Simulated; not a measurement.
Species: Cn IX. Configuration: [Rn] 5f14 6d4 (not the ground configuration).

Calculated with a radial shooting solver on a logarithmic mesh with Libxc functionals: scalar-relativistic Kohn-Sham, r2SCAN, spin-polarised, spherical densities, finite nucleus; open shells are filled with parallel spins first (spin-orbit coupling, left out, can overturn this in heavy ions); meta-GGA in the generalised Kohn-Sham scheme; Fermi nuclear charge, rms radius 6.07 fm (estimated from 0.836 A^(1/3) + 0.57 fm).

Energy parts (hartree):
total: -46899.3116
kinetic: 62070.7878
electron-nucleus: -124561.6557
Hartree: 16269.5263
exchange-correlation: -677.9700

Orbitals (lengths in bohr, moments of r in powers of bohr; r(90%) holds 90 % of the orbital's charge):
orbital  occ.  eigenvalue (hartree)  r(90%)      <r^2>
1s down     1             -7072.559  0.0187  0.0001406
1s up       1             -7072.559  0.0187  0.0001406
2s up       1             -1444.652  0.0652   0.002043
2s down     1             -1444.639  0.0652   0.002043
2p up       3             -1086.405  0.0685   0.002131
2p down     3             -1086.393  0.0685   0.002131
3s up       1             -390.7801   0.159    0.01330
3s down     1             -390.7778   0.159    0.01330
3p up       3             -295.0131   0.176    0.01600
3p down     3             -295.0106   0.176    0.01600
3d up       5             -236.6943   0.167    0.01370
3d down     5             -236.6867   0.167    0.01370
4s up       1             -114.7723   0.328    0.05942
4s down     1             -114.7640   0.328    0.05943
4p up       3             -83.73373   0.371    0.07523
4p down     3             -83.72865   0.371    0.07523
4d up       5             -61.45107   0.391    0.08129
4d down     5             -61.44352   0.391    0.08129
4f up       7             -40.79147   0.384    0.07361
4f down     7             -40.78311   0.384    0.07360
5s up       1             -32.75512   0.638     0.2308
5s down     1             -32.72977   0.639     0.2309
5p up       3             -22.50453   0.742     0.3089
5p down     3             -22.48446   0.742     0.3091
5d up       5             -14.37618   0.851     0.3960
5d down     5             -14.35942   0.851     0.3957
6s up       1              -9.22996    1.30     0.9491
6s down     1              -9.16556    1.28     0.9332
5f up       7              -6.90903    1.06     0.5748
5f down     7              -6.87867    1.05     0.5670
6p up       3              -6.39872    1.59      1.412
6p down     3              -6.25977    1.57      1.380
6d up       4              -4.12472    2.00      2.200
6d down     0              -3.92955    1.99      2.182

The highest occupied level is 6d up at -112.24 eV. The electron density at the nucleus is 4.052e+07 e/bohr^3 (large components only). The spin density at the nucleus is -361.8 e/bohr^3 (1s -1.3, 2s -35.5, 3s 20.2, 4s 39.8, 5s -3.5, 6s -381.5). Summed over all electrons, <r^2> = 36.02 bohr^2, which gives a Langevin (diamagnetic) susceptibility term of -28.5 x 10^-6 cm^3/mol. The density falls to 0.001 e/bohr^3 at r = 2.80 bohr.

Time and hardware: the calculation behind this took 0.32 s of wall time on one thread (processor not recorded).
